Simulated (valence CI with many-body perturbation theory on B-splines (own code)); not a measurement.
## Bh⁶⁶⁺: what the settings do

Computed by configuration interaction combined with many-body perturbation theory (CI+MBPT): five valence electrons over a frozen Dirac-Fock core [Kr], a basis of 6 s, 6 p, 5 d, 5 f, 1 g functions for each j, with the one-electron correlation potential Σ1, the two-electron term Σ2, the three-electron term Σ3, Breit, model QED; selected CI, second order for the rest, scaled by the run's own slope (own B-spline code, finite nucleus).

No measured spectrum was set against this ion. As an estimate, large intervals hold to a few tenths of a per cent, small ones and those within an open d or f shell to about a per cent. The list stops below the first excitations out of the core. Only levels of the ground parity were solved; by the run's estimate the other parity begins above the list, which can be wrong where configurations are misplaced.

The reference run has the lowest level (4d3/2^4 4d5/2) J=5/2 and an ionisation energy of 4665.77 eV. Its largest variational space holds 9998 state functions.

Levels are named by their leading jj configuration (3d3/2^4 stands for four electrons in 3d with j = 3/2), which in mixed levels can hold well under half, so a name can repeat and another be missing. Letters in brackets count levels of one name in rising energy.

Changed runs:
A. Davidson tolerance 2e-05 → 0.001; averaging of valence orbitals over low configurations on → off
B. lowest core n in screening and Σ2 2 → 4
C. scale of Σ2 1 → 0
D. scale of Σ1 1 → 0 (bad on purpose)

Excitation energies of the reference run in cm⁻¹, and shifts in cm⁻¹:

```
                      Level  Reference        A      B      C      D
(4d3/2^3 4d5/2^2) J=5/2 [a]     932473      +24   -600  -3885  -2195
(4d3/2^3 4d5/2^2) J=7/2 [a]     990980     +7.5   -169  -1577  -2191
(4d3/2^3 4d5/2^2) J=3/2 [a]    1001540     +2.1   -257  -3318  -2195
   (4d3/2^3 4d5/2^2) J=11/2    1002250      +15   -139   +600  -2195
    (4d3/2^3 4d5/2^2) J=9/2    1030680     -1.3   +146   +378  -2200
(4d3/2^3 4d5/2^2) J=5/2 [b]    1052380      -16   +175   -896  -2201
(4d3/2^3 4d5/2^2) J=7/2 [b]    1072360      -15   +381   +492  -2206
    (4d3/2^3 4d5/2^2) J=1/2    1080050      -25   +350  -1207  -2218
(4d3/2^3 4d5/2^2) J=3/2 [b]    1175880      -54   +578  -2678  -2213
     Ionisation energy (eV)    4665.77  +0.0085  -0.49  -4.09  -2.95
```

Cost: 5 timed runs behind this took 27 to 46 s of wall time each (median 39 s), on one thread of Intel Xeon 6975P-C (Granite Rapids). The hosts were shared, so the times are rough.
